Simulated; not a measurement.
Reactions of C3H10GaN, SMILES `CC[N](C)[GaH2]`.

Program: an electronic-structure code. Geometries: PBE0-D4/def2-TZVP. ΔE: electronic, gas phase. CBS: MP2 limit from def2 TZ/QZ plus the TZ coupled-cluster correction, frozen cores. This one scheme is used for every species, atoms too. For atomizations the MP2-based limit and the directly extrapolated one differ by several kJ/mol either way, and by 10 to 25 for some Ge, Se and Sn compounds, so smaller differences from it don't rank the levels. Functionals use def2-TZVPP. B3LYP here is the variant with VWN-RPA as its local correlation; programs differ in this. No spin–orbit coupling; open shells (•) take unrestricted orbitals. Spin–orbit coupling would lower the free atoms: a little for C; clearly for Ga. def2 core potentials past Kr. For Ga, Sb outer-core shells are correlated without core-valence functions, so the limit isn't a true one: a few kJ/mol of doubt a bond, and 10 to 20 or more in all where bonds break to atoms. Scalar relativity is left out up to krypton. One conformer a species, not always the lowest. Close contacts that the SMILES don't draw, and that count in the energies: Ga···N 2.54 Å in `C[CH](N)[GaH2]`.

```json
{"reaction": "`CC[N](C)[GaH2]` + `CS[SiH](O)F` → `CO[SiH](F)SC` + `C[N](C)[GaH2]`", "B3LYP-D4 (eV)": "0.52", "PBE0-D4 (eV)": "0.60", "PBE-D4 (eV)": "0.58"}
{"reaction": "`CC[N](C)[GaH2]` + `[OH][SbH2]` → `[GaH2][O][SbH2]` + ethylmethylamine", "B3LYP-D4 (eV)": "-0.29", "PBE0-D4 (eV)": "-0.25", "PBE-D4 (eV)": "-0.21"}
{"reaction": "`CC[N](C)[GaH2]` → 3 C• + Ga• + 10 H• + N•", "B3LYP-D4 (eV)": "54.89", "PBE0-D4 (eV)": "54.97", "PBE-D4 (eV)": "55.67"}
{"reaction": "`CC[N](C)[GaH2]` + `CCN` → `C[CH](N)[GaH2]` + ethylmethylamine", "B3LYP-D4 (eV)": "0.88", "PBE0-D4 (eV)": "0.83", "PBE-D4 (eV)": "0.79"}
{"reaction": "`CC[N](C)[GaH2]` + H₂S → `[SH][GaH2]` + ethylmethylamine", "B3LYP-D4 (eV)": "-0.52", "PBE0-D4 (eV)": "-0.60", "PBE-D4 (eV)": "-0.54"}
{"reaction": "`CC[N](C)[GaH2]` → `C[NH][GaH2]` + ethylene", "B3LYP-D4 (eV)": "0.83", "PBE0-D4 (eV)": "1.06", "PBE-D4 (eV)": "0.99"}
{"reaction": "`CC[N](C)[GaH2]` → `[CH2]` (triplet) + `CC[NH][GaH2]`", "B3LYP-D4 (eV)": "4.13", "PBE0-D4 (eV)": "4.17", "PBE-D4 (eV)": "4.28"}
```

Problem. Give the CCSD(T)/CBS values in the same order. (Estimate.)

Solution. The calculation gave: 0.63, -0.23, 54.93, 0.89, -0.48, 0.89, 4.20 eV.

Largest T1 diagnostic: 0.016, for `[GaH2][O][SbH2]`.

Wall times of runs on species here (3 to 15 atoms): PBE-D4/def2-TZVPP single point (15 runs), 0.2 to 4.8 s each on 2 to 4 threads, plus one NVIDIA H100 GPU for one of the runs; B3LYP-D4/def2-TZVPP single point (15 runs), 0.25 to 11 s each on 2 to 4 threads, plus one NVIDIA H100 GPU for one of the runs; PBE0-D4/def2-TZVP relaxation (15 runs), 0.6 s to 2 min each on 2 to 4 threads, plus one NVIDIA H100 GPU for 2 of the runs; PBE0-D4/def2-TZVP vibrational analysis (13 runs), 1.9 s to 5.7 min each on 2 to 4 threads, plus one NVIDIA H100 GPU for one of the runs. They ran on various AMD EPYC, Arm Neoverse and Intel Xeon processors (where recorded). Some hosts and some GPUs were shared, so the times are rough. The program was a development build.
